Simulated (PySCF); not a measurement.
B(H)(Me)2(SH2) (C₂H₉BS), SMILES CBC.S (of its parts, which are bonded in the computed structure), neutral, multiplicity 1. Atoms are numbered in the order given.

```xyz
13

B      0.6681     0.3568    -0.2090
H      1.6531    -0.3192    -0.5288
C      0.8002     1.1031     1.2127
H      1.5281     1.9344     1.0833
H      1.1948     0.4735     2.0378
H     -0.1456     1.5750     1.5609
C     -0.0411     1.1583    -1.4075
H      0.6173     2.0086    -1.6937
H     -1.0182     1.6081    -1.1212
H     -0.1963     0.5638    -2.3336
S     -0.5549    -1.2961     0.2400
H     -1.7873    -0.7182     0.3835
H     -0.8623    -1.7399    -1.0140
```
Charge 0, spin multiplicity 1.

Geometry: PBE-D3(BJ)/def2-SVP. The structure was generated by enumeration; whether it is a known compound was not checked.

The numbers are results of HF/def2-TZVP in PySCF, not measurements.

ESP charges are fitted to the potential on shells at 1.4 to 2.0 van der Waals radii. Atomic charges (e):

```json
[
 {"atom": "B1", "ESP fit": "0.91", "Mulliken": "0.06", "IAO": "0.03", "meta-Löwdin": "-0.02", "Löwdin": "-0.91"},
 {"atom": "H2", "ESP fit": "-0.29", "Mulliken": "-0.05", "IAO": "?", "meta-Löwdin": "-0.06", "Löwdin": "0.05"},
 {"atom": "C3", "ESP fit": "-0.68", "Mulliken": "-0.42", "IAO": "-0.50", "meta-Löwdin": "-0.40", "Löwdin": "-0.31"},
 {"atom": "H4", "ESP fit": "0.10", "Mulliken": "0.11", "IAO": "0.12", "meta-Löwdin": "0.10", "Löwdin": "0.14"},
 {"atom": "H5", "ESP fit": "0.13", "Mulliken": "0.10", "IAO": "0.11", "meta-Löwdin": "0.08", "Löwdin": "0.12"},
 {"atom": "H6", "ESP fit": "0.13", "Mulliken": "0.09", "IAO": "0.10", "meta-Löwdin": "0.07", "Löwdin": "0.12"},
 {"atom": "C7", "ESP fit": "-0.94", "Mulliken": "-0.41", "IAO": "-0.50", "meta-Löwdin": "-0.39", "Löwdin": "-0.31"},
 {"atom": "H8", "ESP fit": "0.19", "Mulliken": "0.11", "IAO": "0.12", "meta-Löwdin": "0.10", "Löwdin": "0.14"},
 {"atom": "H9", "ESP fit": "0.16", "Mulliken": "0.08", "IAO": "0.10", "meta-Löwdin": "0.07", "Löwdin": "0.12"},
 {"atom": "H10", "ESP fit": "0.16", "Mulliken": "0.08", "IAO": "0.10", "meta-Löwdin": "0.07", "Löwdin": "0.12"},
 {"atom": "S11", "ESP fit": "-0.24", "Mulliken": "-0.08", "IAO": "?", "meta-Löwdin": "0.20", "Löwdin": "0.60"},
 {"atom": "H12", "ESP fit": "0.19", "Mulliken": "0.17", "IAO": "?", "meta-Löwdin": "0.09", "Löwdin": "0.06"},
 {"atom": "H13", "ESP fit": "0.19", "Mulliken": "0.17", "IAO": "?", "meta-Löwdin": "0.09", "Löwdin": "0.07"}
]
```

Fill in the missing entries. (The exact figures need the calculation; the answer reports its results.)


- H2, IAO: -0.06
- S11, IAO: 0.23
- H12, IAO: 0.08
- H13, IAO: 0.09

Computed Mayer and Wiberg (Löwdin basis) orders of the bonds:
```csv
bond,Mayer,Wiberg
B1–H2,0.99,0.86
B1–C3,0.99,1.29
C3–H4,0.97,0.87
C3–H5,0.98,0.89
C3–H6,0.97,0.89
B1–C7,1.00,1.29
C7–H8,0.97,0.87
C7–H9,0.97,0.89
C7–H10,0.98,0.89
B1–S11,0.51,1.05
S11–H12,0.96,1.00
S11–H13,0.96,1.00
```
